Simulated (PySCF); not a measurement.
## No⁷¹⁺ (nobelium, charge +71) across methods

[Ar] 3d10 4s2 4p1, 2P determinant. Computed with PySCF 2.14 in an even-tempered Gaussian basis (17 s from 12 bohr⁻², ratio 2.5; 14 p from 16 bohr⁻², ratio 2.5; 7 d from 29 bohr⁻², ratio 2.5; 4 f from 75 bohr⁻², ratio 2.7; 4 g from 110 bohr⁻², ratio 2.7), with scalar relativity by spin-free X2C-1e.

```csv
method,E (hartree),mean ε 4s α (eV),mean ε 4s β (eV),mean ε 4p α (eV),Σ⟨r²⟩ (bohr²),⟨S²⟩
M06-L,-31852.98,-5986.8,-5975.9,-5404.3,0.5497,0.750
BHandHLYP,-31854.54,-6010.7,-5996.3,-5425.0,0.5498,0.750
LDA,-31834.32,-5987.2,-5979.7,-5403.6,0.5500,0.750
PBE,-31856.22,-5988.1,-5980.3,-5403.9,0.5497,0.750
r2SCAN,-31854.73,-5988.7,-5977.3,-5406.3,0.5499,0.750
UHF,-31849.13223,-6031.0,-6010.3,-5443.9,0.5500,0.750
PBE0,-31854.88,-5999.1,-5988.2,-5414.2,0.5498,0.750
```

Spin-orbit coupling, absent here, splits the open shell strongly.
